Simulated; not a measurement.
Values are calculated unless marked as measured or tabulated.
All-electron atom: Rg in [Rn] 5f14 6d9 7s2 (a chosen configuration; the ground configuration is not known). Level of theory: scalar-relativistic Kohn-Sham, SCAN, spin-unpolarised, spherical densities, finite nucleus; meta-GGA in the generalised Kohn-Sham scheme; Fermi nuclear charge, rms radius 6.05 fm (estimated from 0.836 A^(1/3) + 0.57 fm) (a radial shooting solver on a logarithmic mesh with Libxc functionals).

Normalised radial functions P(r) = r R(r), r in bohr:

```
   r/bohr * 5p, o 6d (the largest magnitude, 1.57, reaches the edge; | marks zero, & curves that meet)
0.0008416                             &
 0.001338                             &
 0.002146                             o*
 0.003413                             o*
 0.005428                             o  *
 0.008702                             o    *
  0.01384                             o      *
  0.02219                             |o       *
  0.03529                             | o   *
  0.05612                        *    |  o
  0.08998                 *           |  o
   0.1431                           o |   *
   0.2276                         o   |               *
   0.3649              *              |   o
   0.5803  *                          |    o
   0.9303                     o*      |
     1.48               o             *
    2.353                    o        *
    3.773                          o  *
        6                            o*
```

5p: eigenvalue -475.41 eV, 3 radial nodes at r = 0.0461, 0.132, 0.304 bohr, <r> = 0.533 bohr, 90 % of the charge inside 0.753 bohr. 6d: eigenvalue -7.598 eV, 3 radial nodes at r = 0.120, 0.306, 0.722 bohr, <r> = 1.82 bohr, 90 % of the charge inside 2.80 bohr.

Cost: the calculation behind this took 0.17 s of wall time on one thread (processor not recorded).
